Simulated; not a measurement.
Reactions of C$_{2}$H$_{7}$BS$_{2}$ (`CCB(S)S`).

Isolated molecules relaxed with PBE0-D4/def2-TZVP; ΔE leaves out vibrations. CBS: MP2 limit from def2 TZ/QZ plus the TZ coupled-cluster correction, frozen cores. This one scheme is used for every species. Functionals use def2-TZVPP. Elements past krypton have def2 core potentials. For Ge, Sn outer-core shells are correlated without core-valence functions, which leaves a few kJ/mol of doubt a bond. Scalar relativity is left out up to krypton. Each species was taken in one conformer, which may not be the lowest.

```csv
reaction,CCSD(T)/CBS(def2) (kJ/mol)
`CCB(S)S` + `NBS` → `CCBS` + `NB(S)S`,?
`CCB(S)S` + `NC(O)=S` → `CCB(N)S` + `OC(=S)S`,3
`CCB(S)S` + `F[SiH]1BO1` → `CCB(F)S` + `S[SiH]1BO1`,?
`CCB(S)S` + `[F][SnH2][F]` → `C[CH2][SnH]([F])[F]` + `SBS`,-4
`CCB(S)S` + `[F][Ge][Cl]` → `FB(S)S` + `C[CH2][Ge][Cl]`,20
`CCB(S)S` + `NB(F)[SiH3]` → `CNB(F)[SiH3]` + `CB(S)S`,25
```

Task: Fill in the missing values. (Estimate.)

Result: The calculation gave: `CCB(S)S` + `NBS` → `CCBS` + `NB(S)S`: +21.0 kJ/mol; `CCB(S)S` + `F[SiH]1BO1` → `CCB(F)S` + `S[SiH]1BO1`: +12.1 kJ/mol.

Largest T1 diagnostic: 0.017, for `OC(=S)S`.

Wall times of runs on species here (3 to 13 atoms): PBE0-D4/def2-TZVPP single point (19 runs), 0.95 to 5.5 s each; PBE0-D4/def2-TZVP vibrational analysis (17 runs), 9.5 s to 5.1 min each. They ran on 2 to 4 threads of various AMD EPYC, Arm Neoverse and Intel Xeon processors (where recorded). Some hosts were shared, so the times are rough. The program was a development build.
